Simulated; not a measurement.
Values are calculated unless marked as measured or tabulated.
Ionisation ladder of mercury, from Hg44+ to Hg65+. Each ion is in the ground configuration listed by NIST, and IE = E(next ion) - E(this ion). Level of theory: non-relativistic Kohn-Sham, LDA (Slater exchange, Perdew-Wang correlation), spin-unpolarised, spherical densities, point nucleus; relativity is left out, which matters for an element this heavy (a radial shooting solver on a logarithmic mesh with Libxc functionals).

species,configuration,E (hartree),"IE, Delta-SCF (eV)",-e(HOMO) (eV),HOMO,<r> HOMO (bohr),"IE, NIST (eV)",kind,error (eV)
Hg44+,[Kr],-17113.1750,2325.1,2295.1,4p,0.384,2354,theory,-28.9
Hg45+,[Ar] 3d10 4s2 4p5,-17027.7287,2385.3,2355.2,4p,0.382,2412,theory,-26.7
Hg46+,[Ar] 3d10 4s2 4p4,-16940.0697,2445.8,2415.5,4p,0.380,2478,theory,-32.2
Hg47+,[Ar] 3d10 4s2 4p3,-16850.1881,2506.5,2476.1,4p,0.379,2539,theory,-32.5
Hg48+,[Ar] 3d10 4s2 4p2,-16758.0761,2567.3,2536.9,4p,0.377,2745,theory,-177.7
Hg49+,[Ar] 3d10 4s2 4p1,-16663.7288,2628.1,2597.7,4p,0.375,2815,theory,-186.9
Hg50+,[Ar] 3d10 4s2,-16567.1466,2781.4,2751.8,4s,0.378,2981,theory,-199.6
Hg51+,[Ar] 3d10 4s1,-16464.9306,2839.3,2810.8,4s,0.377,3050,semi-emp.,-210.6
Hg52+,[Ar] 3d10,-16360.5887,5078.5,5007.9,3d,0.162,5055,theory,+23.5
Hg53+,[Ar] 3d9,-16173.9569,5220.6,5149.3,3d,0.161,5191,theory,+29.6
Hg54+,[Ar] 3d8,-15982.1040,5364.1,5292.1,3d,0.159,5335,theory,+29.1
Hg55+,[Ar] 3d7,-15784.9781,5508.9,5436.3,3d,0.158,5490,theory,+18.9
Hg56+,[Ar] 3d6,-15582.5280,5655.2,5581.8,3d,0.157,5636,theory,+19.2
Hg57+,[Ar] 3d5,-15374.7033,5802.8,5728.8,3d,0.156,5780,theory,+22.8
Hg58+,[Ar] 3d4,-15161.4544,5951.7,5877.0,3d,0.155,6041,theory,-89.3
Hg59+,[Ar] 3d3,-14942.7328,6101.9,6026.6,3d,0.154,6192,theory,-90.1
Hg60+,[Ar] 3d2,-14718.4912,6253.4,6177.4,3d,0.153,6356,theory,-102.6
Hg61+,[Ar] 3d1,-14488.6839,6406.0,6329.5,3d,0.152,6508,theory,-102.0
Hg62+,[Ar],-14253.2670,6812.6,6746.6,3p,0.176,6933,theory,-120.4
Hg63+,[Ne] 3s2 3p5,-14002.9086,6944.9,6878.6,3p,0.175,7066,theory,-121.1
Hg64+,[Ne] 3s2 3p4,-13747.6899,7077.5,7011.1,3p,0.175,7211,theory,-133.5
Hg65+,[Ne] 3s2 3p3,-13487.5953,7210.5,7144.0,3p,0.174,7350,theory,-139.5

Reference values: NIST Atomic Spectra Database (exp. = measured, semi-emp. = semi-empirical, theory = theoretical value adopted there). The ionisation energy per charge of the ion left behind rises most, in proportion, at Hg52+ ([Ar] 3d10), from 54.602 to 95.821 eV. Relativity is left out here, which matters for elements this heavy. Spin polarisation and multiplet splitting are left out, so open shells lie too high by an amount that depends on their filling.

Beside tabulated values, note that spin-unpolarised runs miss the spin-polarisation part of the exchange energy of open shells.

Run times: 23 timed runs behind this needed 0.04 to 0.07 s of wall time each (median 0.05 s), on one thread (processor not recorded).
